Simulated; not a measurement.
All-electron atom: Am XVI in [Hg].

Method: scalar-relativistic Kohn-Sham, exchange-only LDA, spin-polarised, spherical densities, point nucleus; computed with a radial shooting solver on a logarithmic mesh with Libxc functionals.

Energy parts (eV):
part                   energy
total              -824652.68
kinetic             985857.07
electron-nucleus  -2080714.68
Hartree             282876.11
exchange            -12671.18

Orbitals (lengths in bohr, moments of r in powers of bohr):
orbital  occ.  eigenvalue (eV)  <1/r>
1s          2        -125843.3  130.6
2s          2        -24045.14  30.77
2p          6        -19778.99  25.16
3s          2        -6338.742  11.30
3p          6        -5164.753  9.735
3d         10        -4200.453  8.999
4s          2        -1845.316  4.946
4p          6        -1462.099  4.308
4d         10        -1095.726  3.894
4f         14        -714.0970  3.560
5s          2        -619.1986  2.285
5p          6        -495.5988  1.979
5d         10        -369.0287  1.698
6s          2        -279.3789  1.152

The highest occupied level is 6s at -279.38 eV. Summed over all electrons, <r^2> = 18.53 bohr^2, which gives a Langevin (diamagnetic) susceptibility term of -14.7 x 10^-6 cm^3/mol.

The calculation behind this needed 0.33 s of wall time on one thread (processor not recorded).
